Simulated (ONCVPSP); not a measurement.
# An odd input for ONCVPSP 4.0.1 (Pu)

Command:

```bash
oncvpsp.x < Pu.dat > Pu.out
```

Input:

```
# ATOM AND REFERENCE CONFIGURATION
# atsym  z   nc   nv     iexc    psfile
  Pu 94.00   13    4  -001012      upf
#
#   n    l    f
    1    0    2.00
    2    0    2.00
    2    1    6.00
    3    0    2.00
    3    1    6.00
    3    2   10.00
    4    0    2.00
    4    1    6.00
    4    2   10.00
    4    3   14.00
    5    0    2.00
    5    1    6.00
    5    2   10.00
    5    3    6.00
    6    0    2.00
    6    1    6.00
    7    0    1.00
#
# PSEUDOPOTENTIAL AND OPTIMIZATION
# lmax
    3
#
#   l,   rc,      ep,       ncon, nbas, qcut
    0    1.95    0.00    3    8    5.80
    1    2.80    0.00    4    7    5.40
    2    2.65    0.09    3    6    4.10
    3    1.80    0.00    5    9   10.60
#
# LOCAL POTENTIAL
# lloc, lpopt,  rc(5),   dvloc0
    4    3    1.50    2.00
#
# VANDERBILT-KLEINMAN-BYLANDER PROJECTORs
# l, nproj, debl
    0    2    2.80
    1    2    0.30
    2    2    2.30
    3    2    2.80
#
# MODEL CORE CHARGE
# icmod, fcfact, rcfact
    5    4.50    1.35
#
# LOG DERIVATIVE ANALYSIS
# epsh1, epsh2, depsh
   -4.00    5.00    0.02
#
# OUTPUT GRID
# rlmax, drl
    6.00    0.01
#
# TEST CONFIGURATIONS
# ncnf
    4
# nvcnf
#   n    l    f
    4
    5    3    6.00
    6    0    2.00
    6    1    6.00
    7    0    2.00
#
    4
    5    3    6.00
    6    0    2.00
    6    1    6.00
    7    0    0.00
#
    4
    5    3    5.00
    6    0    2.00
    6    1    6.00
    7    0    0.00
#
    5
    5    3    6.00
    6    0    2.00
    6    1    6.00
    7    0    0.00
    6    2    1.00
#
```

This is an input that runs to its end, with one change: model core set to icmod 5, fcfact 4.50, rcfact 1.35. The unchanged file is no sound one. Note: no bound ghost flagged; GHOST(+) flagged for s at 109.2 eV.

Q: How does the run end?

A: The program refuses the input: "test_data: must have 0<= icmod <=4".

```
ONCVPSP  (Optimized Norm-Conservinng Vanderbilt PSeudopotential)
scalar-relativistic version 4.0.1

test_data: must have 0<= icmod <=4
ERROR: test_data found   1 ERROR; stopping
```
